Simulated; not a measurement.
Series: full-size tin-oxo football cages [(RSn)12O14(OH)6]2+. Isolated molecules, 0 K electronic values unless said otherwise. Each species was relaxed from one start; no search for lower structures was made at this level. In the def2 sets, heavy atoms carry core potentials.

The numbers are results of PBE-D3(BJ)/def2-SVP, not measurements. All candidates: charge +2, multiplicity 1.

```yaml
vertical electron affinity (Delta-SCF): 6.11 eV
HOMO: -10.98 eV
LUMO: -7.45 eV
```

Problem. Name which member has these values.
(A) [(CH3Sn)12O14(OH)6]2+
(B) [(C2H5Sn)12O14(OH)6]2+
(C) [(CF3CH2Sn)12O14(OH)6]2+
(D) [(CF3Sn)12O14(OH)6]2+

Solution. A, [(CH3Sn)12O14(OH)6]2+. The others give [(CF3CH2Sn)12O14(OH)6]2+: 6.92 eV, -11.69 eV, -8.23 eV; [(C2H5Sn)12O14(OH)6]2+: 5.95 eV, -10.45 eV, -7.23 eV; [(CF3Sn)12O14(OH)6]2+: 7.70 eV, -12.02 eV, -9.04 eV
